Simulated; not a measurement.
Values are calculated unless marked as measured or tabulated.
Kinetic energies: the exact non-interacting value of the Kohn-Sham orbitals and orbital-free approximations, as 100 (|E| - |E exact|)/|E exact|, negative where the magnitude is too small. Species: Ca [Ar] 4s2; Cr [Ar] 3d5 4s1. Level of theory: non-relativistic Kohn-Sham, exchange-only PBE, spin-polarised, spherical densities, point nucleus (a radial shooting solver on a logarithmic mesh with Libxc functionals). Every spin shell is full or empty, so the densities are truly spherical. Functionals are evaluated on that one density, not self-consistently.

[
 {"functional": "exact (hartree)", "Ca": "676.576", "Cr": "1043.25"},
 {"functional": "Thomas-Fermi", "Ca": "-6.95", "Cr": "-6.71"},
 {"functional": "von Weizsacker", "Ca": "-43.34", "Cr": "-46.58"},
 {"functional": "TF + vW", "Ca": "+49.71", "Cr": "+46.71"},
 {"functional": "TF + vW/9", "Ca": "-0.65", "Cr": "-0.78"},
 {"functional": "LC94", "Ca": "+0.08", "Cr": "-0.03"},
 {"functional": "Perdew 92", "Ca": "-0.64", "Cr": "-0.76"},
 {"functional": "Thakkar", "Ca": "-0.21", "Cr": "-0.38"},
 {"functional": "LKT", "Ca": "+27.91", "Cr": "+25.84"},
 {"functional": "PG1", "Ca": "+22.41", "Cr": "+20.63"},
 {"functional": "Ernzerhof", "Ca": "-0.13", "Cr": "-0.31"}
]

Of two timed runs behind this, the shorter needed 0.22 s of wall time and the longer 0.24 s, on one thread of Arm Neoverse N1. The hosts were shared with other jobs.
